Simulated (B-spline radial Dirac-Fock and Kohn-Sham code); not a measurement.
Calculated with an atomic code on a B-spline grid, using relaxed Dirac-Fock hole states (ΔSCF) with Breit and QED corrections and a finite nucleus. Electron correlation is not included.

**Question.** An atom or ion in its tabulated ground configuration has these computed binding energies (the last is its least bound level). Which is it?

```csv
level,binding energy (eV)
L1,15066.2
L2,14449.9
M1,4479.5
M2,4207.1
N1,1793.8
N4,1369.5
"N6,7",1124.2
```

**Answer.** Pt³¹⁺: Z = 78 with 47 electrons, [Kr] 4d10 4f1.

**Question.** Identify the element and charge state from the binding energies below (tabulated ground configuration; the least bound level is included).

```
level  binding energy (eV)
   L1              10978.3
   L2              10534.4
   L3               9787.8
   M1               3968.2
   M2               3782.1
   M3               3607.1
 M4,5               3317.9
```

**Answer.** Tb⁴²⁺: Z = 65 with 23 electrons, [Ar] 3d5.

**Question.** An atom or ion in its tabulated ground configuration has these computed binding energies (the last is its least bound level). Which is it?

| level | binding energy (eV) |
| --- | --- |
| K | 42115.1 |
| L1 | 9922.2 |
| L2,3 | 9477.4 |

**Answer.** Ba⁵⁰⁺: Z = 56 with 6 electrons, [He] 2s2 2p2. The hydrogen-like estimate √(E/Ry) = 55.6 for the K level lies 0.4 below Z (screening lowers it, relativity raises it); the outermost level, at 9477.4 eV, fixes the charge.

**Question.** Identify the element and charge state from the binding energies below (tabulated ground configuration; the least bound level is included).

```
level  binding energy (eV)
    K              14793.1
   L1               3369.3
 L2,3               3273.1
```

**Answer.** Se²⁹⁺: Z = 34 with 5 electrons, [He] 2s2 2p1. The hydrogen-like estimate √(E/Ry) = 33.0 for the K level lies 1.0 below Z; the outermost level, at 3273.1 eV, fixes the charge.

**Question.** An atom or ion in its tabulated ground configuration has these computed binding energies (the last is its least bound level). Which is it?

```tsv
level	binding energy (eV)
K	173906.1
L1	38781.8
L2	37754.4
M2	13309.3
M4	10560.0
N1	6668.9
N2,3	5977.5
```

**Answer.** Bh⁷³⁺: Z = 107 with 34 electrons, [Ar] 3d10 4s2 4p4. The hydrogen-like estimate √(E/Ry) = 113.1 for the K level lies 6.1 above Z (screening lowers it, relativity raises it); the outermost level, at 5977.5 eV, fixes the charge.
